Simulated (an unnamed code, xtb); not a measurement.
One start, two levels: H9N3Si3 (intended: SMILES N1[SiH2]N[SiH2]N[SiH2]1), unrefined distance-geometry conformer 2.

```xyz
15

Si     0.4989     0.4689     1.4510
N      0.5682    -1.2486     0.9918
Si    -0.7869    -1.5439    -0.1377
N     -1.2963    -0.0252    -0.9053
Si     0.0751     1.0193    -1.3414
N      1.0594     1.4501     0.0776
H     -0.9344     0.7948     1.6483
H      1.1991     0.7659     2.6933
H      1.4849    -1.5538     0.6243
H     -1.9190    -2.0248     0.6839
H     -0.4764    -2.5747    -1.1227
H     -1.9420     0.5183    -0.2983
H     -0.4710     2.2531    -1.9144
H      0.8635     0.3366    -2.3715
H      2.0770     1.3639    -0.0790
```
Charge 0, spin multiplicity 1.

With GFN2-xTB as run in xtb the first stationary point (not proven a minimum (small imaginary modes left: 11i cm⁻¹)) lies 94.7 kJ/mol below the start; the intended bonds are there; point group C1.

### Question
What does B3LYP (VWN5)/def2-TZVP, restricted in the unnamed code give from the same start?

### Answer
The same connectivity: the first stationary point (minimum) lies 85.7 kJ/mol below the start; the intended bonds are there; point group Cs.
Bonds (Å): Si1–N2 1.736, Si1–N6 1.736, Si1–H7 1.481, Si1–H8 1.483, N2–Si3 1.727, N2–H9 1.010, Si3–N4 1.734, Si3–H10 1.486, Si3–H11 1.487, N4–Si5 1.734, N4–H12 1.011, Si5–N6 1.727, Si5–H13 1.486, Si5–H14 1.487 (the first ones only); angles (°): N2–Si1–N6 109.9, N2–Si1–H7 109.9, N2–Si1–H8 108.8, N6–Si1–H7 109.9, N6–Si1–H8 108.8, H7–Si1–H8 109.5, Si1–N2–Si3 122.9, Si1–N2–H9 117.2, Si3–N2–H9 117.9, N2–Si3–N4 105.4, N2–Si3–H10 115.1, N2–Si3–H11 108.3, N4–Si3–H10 106.2, N4–Si3–H11 114.9 (the first ones only).  Bonds are judged by distance (1.2 times the sum of covalent radii, 1.32 for bridging hydrogen, 1.5 where pieces are held stiffly; atoms across a flat four-ring of two O, N, S or halogen bridges, and doubly bridged s-block atoms, are not joined).
